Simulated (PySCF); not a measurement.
These 2 structures share the formula C2H3Cl3GaN. Method: PBE0-D3(BJ)/def2-SVP geometry optimisation, gas phase in PySCF. Energies are electronic, without zero-point or thermal terms, for one conformer each. No frequencies were run at this level. Point groups hold within 0.08 Å.

Question: Order them by energy at this level, lowest first, and give relative energies in kcal/mol.
A. Ga(CNMe)Cl3, `C[N+]#[C-]->[Ga]([Cl])([Cl])[Cl]`
B. Ga(NCMe)Cl3 (`CC#[N]->[Ga]([Cl])([Cl])[Cl]`)

Answer: B (0.0), A (18.9).

```
                          SMILES       E (Eh)  E rel (kcal/mol)  dipole (D)  point group       A, B, C (MHz)
    CC#[N]->[Ga]([Cl])([Cl])[Cl]  -3436.77735               0.0        9.60     near C3v  1066, 696.1, 692.4
C[N+]#[C-]->[Ga]([Cl])([Cl])[Cl]  -3436.74728              18.9        9.56     near C3v  1066, 675.9, 673.3
```

Q: How do the relative energies change in single points at B3LYP/pcSseg-1 (pcSseg-2 on Ga) (no added dispersion term) on the same geometries?

A: 
```csv
SMILES,PBE0-D3(BJ)/def2-SVP (kcal/mol),B3LYP/pcSseg-1 (pcSseg-2 on Ga) (kcal/mol),shift
CC#[N]->[Ga]([Cl])([Cl])[Cl],0.0,0.0,0.0
C[N+]#[C-]->[Ga]([Cl])([Cl])[Cl],18.9,19.5,+0.6
```

Each column counts from its own lowest isomer. The order is unchanged; the largest shift is 0.6 kcal/mol.

Wall-clock times with 10 atoms in the input: B3LYP/pcSseg-1 Ga:pcSseg-2 NMR shielding (2 runs), 29 s to 1.8 min each; PBE0-D3(BJ)/def2-SVP geometry optimisation (2 runs), 97 s to 5.9 min each. They ran on one thread of Arm Neoverse V1 or Intel Xeon at 2.5 GHz. Each time covers all that its run computed. The hosts were shared, so the times are rough.
